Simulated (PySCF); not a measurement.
# Radial density of Rn²⁺ (radon, charge +2)

TPSS, [Xe] 4f14 5d10 6s2 6p3 7s1, high-spin 5S determinant (an excited configuration). All numbers are calculated (PySCF 2.14, a scalar-relativistic core potential, in aug-cc-pwCVDZ-PP with ECP60MDF (6s5p4d1f, 48 functions)). This is the valence pseudo-density: the core potential removes the inner electrons and smooths the orbitals near the nucleus.

```csv
r (bohr),4πr²ρ (e/bohr),4πr²(ρα − ρβ)
0.00486,1.377e-05,0.0000
0.00817,3.801e-05,0.0000
0.0137,0.0001003,0.0000
0.0231,0.0002341,0.0000
0.0389,0.0004069,0.0000
0.0654,0.0005196,0.0000
0.110,0.002054,0.0001
0.185,0.02225,0.0008
0.311,0.4538,0.0169
0.524,9.526,0.3215
0.881,24.61,0.1079
1.48,8.274,1.2974
2.49,2.119,1.4613
4.19,0.3956,0.3882
7.05,0.03763,0.0376
11.9,3.617e-05,0.0000
```

Energies and moments cover only the electrons outside the core potential. Spin-orbit coupling, which splits the p, d and f shells strongly at this Z, is absent. Spin-orbit coupling is strong in this species (close to jj coupling), so the high-spin LS determinant is a model state, not a physical level. The outer electron is Rydberg-like, and this basis confines it to a smaller radius and binds it less than a complete one would.
